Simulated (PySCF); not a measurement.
C2H9BS, charge -1, doublet, at the geometry of the source list (a state made from the parent by changing its charge; the spin is typed, not shown lowest) (in this run its highest filled SCF level lies above zero, so its values depend strongly on the basis, on diffuse functions most of all). Base run: CCSD(T)/STO-3G (PySCF).

The PySCF input:
```python
from pyscf import gto, scf, cc

mol = gto.Mole()
mol.atom = '''
    B     1.347300    0.346400    1.036100
    H     1.996000   -0.598900    1.339400
    H     1.673400    0.859200    0.013600
    H     1.162400    1.104200    1.928700
    C    -0.105900   -1.393400   -0.817700
    S    -0.439800   -0.406200    0.674000
    C    -1.266400    1.007500   -0.120200
    H     0.463000   -0.798500   -1.525900
    H    -1.044800   -1.725200   -1.249300
    H     0.483100   -2.249000   -0.504200
    H    -0.617800    1.422700   -0.885800
    H    -1.438400    1.748800    0.653300
    H    -2.212000    0.682500   -0.542000
'''
mol.basis = 'sto-3g'
mol.charge = -1
mol.spin = 1
mol.verbose = 4
mol.build()

mf = scf.UHF(mol)
mf.kernel()

mycc = cc.CCSD(mf)
mycc.kernel()
et = mycc.ccsd_t()
print('E(CCSD(T)) = %.10f' % (mycc.e_tot + et))
```

Each row names what was changed in the base input (with any setting that the change needs).

| change | ΔE vs base (kcal/mol) | MP2 correlation (Eh) | CC correlation without the perturbative part (Eh) | basis functions |
|---|---|---|---|---|
| base | 0.000 | -0.17269 | -0.23587 | 33 |
| method = cisd | 16.46 | - | - | 33 |
| method = ccsd | 1.24 | -0.17269 | -0.23587 | 33 |
| cc.iterative_damping = 0.8 | 0.000 | -0.17269 | -0.23587 | 33 |
| frozen = 7 | 1.21 | -0.17058 | -0.23399 | 33 |
| cc.direct = True | 0.000 | -0.17269 | -0.23587 | 33 |
| cc.conv_tol = 1e-5 | 0.000 | -0.17269 | -0.23587 | 33 |
| cc.conv_tol = 1e-9 | 0.000 | -0.17269 | -0.23587 | 33 |
| cart = on | 0.000 | -0.17269 | -0.23587 | 33 |
| frozen = 8 | 1.29 | -0.17043 | -0.23386 | 33 |

Open shells are given as the SCF converged; they aren't shown to be the lowest states, and a large step between rows can be another state.
